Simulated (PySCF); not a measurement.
C₄H₁₀S, charge +1, doublet, at a GFN2-xTB geometry (a state made from the parent by changing its charge; the spin is typed, not shown lowest); CCSD/STO-3G (PySCF).

A correct input:

The PySCF input:
```python
from pyscf import gto, scf, cc

mol = gto.M(
    atom='''
C    -0.26413795    1.26657261   -1.08431860
C    -0.28699207    0.01975822   -0.22246134
C     0.12360929   -1.22641895   -1.04949403
C    -1.62001580   -0.21852587    0.45970421
S     1.02919657    0.05366644    1.05523255
H    -1.04337611    1.19147043   -1.84056845
H    -0.46283620    2.15631129   -0.48966456
H     0.68505347    1.39779558   -1.60007349
H     0.13784997   -2.13038835   -0.44497007
H    -0.63535139   -1.34814682   -1.82412238
H     1.08947127   -1.09934660   -1.53254090
H    -1.59432449   -1.08881085    1.11221865
H    -1.90838655    0.64419116    1.05803987
H    -2.39223305   -0.38206491   -0.28865026
H     1.94220721    0.75200976    0.34602922
''',
    basis='sto-3g',
    charge=1,
    spin=1,
    verbose=4,
)

mf = scf.UHF(mol)
mf.kernel()

mycc = cc.CCSD(mf)
mycc.kernel()
print('E(CCSD) = %.10f' % mycc.e_tot)
```

It converges to -548.73993 Eh.

Edit:
```diff
 mf = scf.UHF(mol)
+mf.max_cycles = 200
+mf.conv_tol = 1e-2
 mf.kernel()
```

### Question
Predict the outcome of the edited job.

### Answer
mf.max_cycles is no attribute (max_cycle is), and conv_tol is loose. The run ends without an error and gives nearly the same energy, 70.5 µEh from the correct input's -548.73993 Eh.

Edit:
```diff
 mycc = cc.CCSD(mf)
+mycc.max_cycle = 3
 mycc.kernel()
```

### Question
Predict the outcome of the edited job.

### Answer
mycc.max_cycle is too small. The run doesn't converge: `UCCSD not converged`.

Edit:
```diff
     spin=1,
+    max_memory=4,
 )
```

### Question
What happens when this is run?

### Answer
max_memory was typed in GB, but PySCF reads MB. The program accepts it and gives the same energy as the correct input, -548.73993 Eh, so here the slip does no harm.

Edit:
```diff
     atom='''
-C    -0.26413795    1.26657261   -1.08431860
-C    -0.28699207    0.01975822   -0.22246134
-C     0.12360929   -1.22641895   -1.04949403
-C    -1.62001580   -0.21852587    0.45970421
-S     1.02919657    0.05366644    1.05523255
-H    -1.04337611    1.19147043   -1.84056845
-H    -0.46283620    2.15631129   -0.48966456
-H     0.68505347    1.39779558   -1.60007349
-H     0.13784997   -2.13038835   -0.44497007
-H    -0.63535139   -1.34814682   -1.82412238
-H     1.08947127   -1.09934660   -1.53254090
-H    -1.59432449   -1.08881085    1.11221865
-H    -1.90838655    0.64419116    1.05803987
-H    -2.39223305   -0.38206491   -0.28865026
-H     1.94220721    0.75200976    0.34602922
+C    -0.49914838    2.39347535   -2.04906519
+C    -0.54233641    0.03733762   -0.42039101
+C     0.23358770   -2.31759593   -1.98325629
+C    -3.06138618   -0.41295405    0.86871506
+S     1.94489965    0.10141487    1.99410052
+H    -1.97169509    2.25155280   -3.47817028
+H    -0.87463366    4.07483778   -0.92533191
+H     1.29456344    2.64145082   -3.02370068
+H     0.26049869   -4.02585052   -0.84087157
+H    -1.20064012   -2.54762827   -3.44709172
+H     2.05880232   -2.07746399   -2.89608258
+H    -3.01283664   -2.05755431    2.10178864
+H    -3.60632792    1.21734486    1.99940558
+H    -4.52066529   -0.72199804   -0.54546994
+H     3.67023970    1.42109249    0.65390046
 ''',
```

### Question
What does the program do after this edit?

### Answer
Coordinates in bohr were typed where the program reads ångström. The run doesn't converge: `UCCSD not converged`.
